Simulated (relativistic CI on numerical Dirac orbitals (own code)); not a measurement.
Calculated at this level of theory: Dirac-Coulomb-Breit CI, separate exchange-only KLI orbitals for each configuration, model QED (radiative potential, 1s self-energy scaled to tabulated hydrogen-like ionisation energies up to Z = 110 and extrapolated), unscaled Slater integrals (own radial code, finite nucleus).

The strongest absorption lines from the ground level of an ion, among the configurations computed and to levels below about 46100 eV (vacuum wavelength in nm, gf): 0.02781 (0.19), 0.02886 (0.0068), 0.03385 (0.073), 0.03423 (0.73), 0.03769 (0.28), 0.03847 (0.024), 0.04836 (7.5e-05), 0.09432 (0.63).

Task: Which ion is it?
A. Db C
B. Fl CXI
C. Fl CVII
D. Fl CIX

Result: D. Fl CIX has 6 electrons and the ground level 2s²2p² ³P0; the strongest line goes to 2s²2p3d ³D°1. The pattern of lines fixes the number of electrons, and along that sequence the line energies rise steadily with the charge (about as its square where n changes within one kind of shell, about linearly where n is kept but much faster in heavy ions where fine structure, which grows about as Z⁴, sets the gap, and irregularly where shells cross), which fixes Z. Configurations outside the model, such as inner-shell arrays, can give stronger lines. At this charge energies of transitions that change n are usually good to better than 1 %, and those within a shell (Δn = 0) to a few per cent.

LS names give the leading component of a level, which can be under half, so a name can repeat, a term be missing and a line seem to break the LS rules.

Run time: the run behind this took 0.58 s of wall time on one thread (processor not recorded).
